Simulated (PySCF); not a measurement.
## Structure revision by computed shifts

A compound C5H9FO gives the data below (simulated from a calculation) and was assigned the structure `COC(F)=C(C)C`.

¹³C{¹H} NMR (computed): δ 177.6 (C), 40.3 (C), 28.1 (CH3, 3C).

¹H NMR (300 MHz, computed): δ 1.33 (s, 9H).

- σ from GIAO-PBE0/pcSseg-1
- structure optimised with GFN2-xTB
- code: PySCF 2.14
- one averaged value for each set of equivalent atoms, a single conformation, in vacuum, no relativistic terms

Referencing at the same level of theory: ¹H (σref 31.72), ¹³C (σref 186.93) against TMS.

Question: Compare with the shifts computed for the proposed structure, pairing carbons in order of shift.

Answer: Atom-mapped SMILES (the numbers label the heavy atoms): `[CH3:1][O:2][C:3]([F:4])=[C:5]([CH3:6])[CH3:7]`. Hydrogens are named by the atom that carries them.

```csv
atom,computed for proposal,given list,difference
C3,164.0,177.6,-13.6
C5,91.7,40.3,+51.4
C1,56.5,28.1,+28.4
C7,17.8,28.1,-10.3
C6,17.2,28.1,-10.9
```

The rms difference is 27.8 ppm and the largest +51.4 ppm at C5 (β carbon of an enol-ether or enamine type C=C). The proposal also would give 5 carbon signals, not 3. The proposal doesn't fit.

Question: Which isomer fits?

Answer: `C(C(C)(C)C)(=O)F`.

1. Carbon types of the structure: 2 × C, 3 × CH3, which accounts for all hydrogens.
2. δC 177.6: carbonyl carbon.
3. δC 40.3: quaternary sp3 carbon α to a carbonyl; α to the electron-withdrawing carbonyl group.
4. δC 28.1: methyl carbon; saturated and bonded to C and H only.
5. δH 1.33: hydrogen on a methyl carbon.

This is the structure that produced the data.

Splittings by ¹⁹F in the carbon and heteronuclear signals aren't shown, as no couplings were computed. Shifts are as computed. Against solution values, carbons near 30 ppm lie about +3 ppm off and those near 130 ppm about +5 ppm. Of 1211 compounds with measured shifts, 218 miss one by over three times the rms of a fit or turn the order of signals round; such compounds aren't used in these exercises.

Of two timed runs behind this (PBE0/pcSseg-1 NMR shielding; inputs of 16 atoms), the shorter took 22 s of wall time and the longer 23 s, on one thread of Arm Neoverse V1 (where recorded). Some hosts were shared with other jobs.
